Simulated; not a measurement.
Species: CH₃O, charge 0, doublet.
wB97X-D3(BJ)/def2-SVP geometry:
```xyz
5

C     -0.2340    -0.2554    -0.5309
O      0.2507     0.3640     0.4154
H      0.3690    -0.9733    -1.1276
H     -1.3052    -0.1484    -0.8067
H      0.3354    -0.2571     1.7970
```
Charge 0, spin multiplicity 2.

Hartree-Fock and CCSD correlation energies in hartree. Open shells are spin-unrestricted; no spin-orbit coupling. Cores are frozen in correlated methods. No relativity. The UHF reference of CH3O (saddle point or complex, doublet) is spin-contaminated (<S^2> up to 0.20 over the pure value in the sets run).

| basis | X | E(HF) | E(corr, CCSD) |
|---|---|---|---|
| cc-pVTZ | 3 | -114.38643 | -0.41253 |
| cc-pVQZ | 4 | -114.39559 | -0.43754 |
| cc-pV5Z | 5 | -114.39794 | withheld |

Q: Fit E(corr) = E∞ + A/X³ to X = 3 and 4, predict X = 5, and compare with the run.

A: A = (-0.41253 - (-0.43754))/(1/27 - 1/64) = 1.1680; E∞ = -0.43754 - A/64 = -0.45579; at X = 5, E∞ + A/125 = -0.44645. The run gave -0.44615, 0.30 mEh above the prediction. The same form on X = 4 and 5 gives E∞ = -0.45518, 0.61 mEh above the first estimate.
